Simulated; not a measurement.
Results of a calculation; reference values are marked as such.
Fm, 100 electrons, occupied as [Rn] 5f12 7s1 7p1 (not the ground configuration).

Code: a radial shooting solver on a logarithmic mesh with Libxc functionals. Model: Dirac Kohn-Sham, BLYP, spin-unpolarised, spherical densities, point nucleus; open shells fill j = l - 1/2 first.

Energy parts (hartree):
part                       energy
total                 -34924.6278
kinetic                45302.6701
electron-nucleus      -92522.9885
Hartree                12858.7638
exchange-correlation    -563.0731

Orbitals (lengths in bohr, moments of r in powers of bohr; <r^-3> diverges for s and p1/2):
orbital,occ.,eigenvalue (hartree),<r^-3>
1s1/2,2,-5239.689,-
2s1/2,2,-1010.927,-
2p1/2,2,-976.7187,-
2p3/2,4,-761.4507,48060
3s1/2,2,-261.6986,-
3p1/2,2,-246.2721,-
3p3/2,4,-195.5837,12370
3d3/2,4,-172.2326,2221
3d5/2,6,-162.5144,1620
4s1/2,2,-69.75077,-
4p1/2,2,-62.65833,-
4p3/2,4,-48.89766,3418
4d3/2,4,-37.96045,586.5
4d5/2,6,-35.52330,414.8
4f5/2,6,-21.10835,107.6
4f7/2,8,-20.43149,99.48
5s1/2,2,-16.01715,-
5p1/2,2,-13.10319,-
5p3/2,4,-9.53639,879.9
5d3/2,4,-5.33940,129.4
5d5/2,6,-4.81362,89.60
6s1/2,2,-2.23438,-
6p1/2,2,-1.37590,-
6p3/2,4,-0.83853,120.3
5f5/2,6,-0.25439,12.09
5f7/2,6,-0.18269,10.68
7s1/2,1,-0.17660,-
7p1/2,1,-0.06582,-
7p3/2,0,-0.04068,5.537

The highest occupied level is 7p1/2 at -1.791 eV. Summed over all electrons, <r^2> = 100.7 bohr^2, which gives a Langevin (diamagnetic) susceptibility term of -79.8 x 10^-6 cm^3/mol. The density falls to 0.001 e/bohr^3 at r = 5.15 bohr.

Time and hardware: the run behind this took 0.38 s of wall time on one thread (processor not recorded).
